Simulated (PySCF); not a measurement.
Molecule: SMILES C=CN1CCCC1, C₆H₁₁N.

Cartesian coordinates in Å; atom numbers follow the order of the lines, from 1:
```xyz
18

C     2.6165   -0.2971    0.9318
C     1.7470   -0.6335   -0.0200
N     0.4486   -0.2345   -0.1088
C    -0.1796    0.6703    0.8241
C    -1.5061    1.0283    0.1549
C    -1.8244   -0.2274   -0.6554
C    -0.4465   -0.6517   -1.1615
H     3.6237   -0.6669    0.9036
H     2.3596    0.3457    1.7535
H     2.0491   -1.2888   -0.8271
H     0.4496    1.5490    0.9980
H    -0.3452    0.1718    1.7905
H    -1.3683    1.8772   -0.5163
H    -2.2828    1.2753    0.8759
H    -2.2356   -0.9978   -0.0017
H    -2.5271   -0.0429   -1.4656
H    -0.3795   -1.7306   -1.3336
H    -0.2078   -0.1400   -2.1071
```

Frames of a GFN2-xTB Langevin trajectory at 400 K; GIAO PBE0/pcSseg-1 shieldings in PySCF 2.14, gas phase, non-relativistic; equivalent atoms averaged within each frame.

Referencing at the same level of theory: ¹³C (186.93 ppm), ¹H (31.72 ppm) vs TMS; ¹⁵N (267.73 ppm) vs NH3. The references are static minima.

**Question.** How do the shifts (ppm) fluctuate along the trajectory?

**Answer.** 
```csv
time (fs),C2,C1,C4/C7,C5/C6,N3,H10,H9,H11/H12/H17/H18,H8,H13/H14/H15/H16
optimised geometry,141.7,79.7,50.4,29.7,94.9,6.43,3.46,3.23,3.68,1.88
250,162.2,83.9,63.2,27.3,119.2,6.19,3.66,3.37,3.22,1.56
425,155.4,91.2,58.5,30.3,88.0,6.33,3.83,3.37,4.40,2.34
625,154.4,82.4,52.4,36.8,108.8,6.55,4.02,3.05,2.90,3.08
800,140.2,87.5,48.0,33.4,102.3,5.93,3.37,2.97,4.18,2.49
1000,141.2,76.9,56.1,25.6,105.4,6.83,3.12,3.91,3.91,1.71
mean of frames,150.7,84.4,55.7,30.7,104.7,6.37,3.60,3.34,3.72,2.24
standard deviation,9.6,5.4,5.8,4.5,11.3,0.35,0.36,0.37,0.64,0.62
```

5 frames give an uncertainty of the mean of about the standard deviation over 2.2 at best, since frames this close in time may not be independent; classical motion lacks zero-point vibration, and the reference would need the same averaging.

Run times: 6 timed runs behind this (PBE0/pcSseg-1 NMR shielding; inputs of 18 atoms) took 24 to 53 s of wall time each (median 51 s), on one thread of AMD EPYC (where recorded). Some hosts were shared with other jobs, which can slow a run.
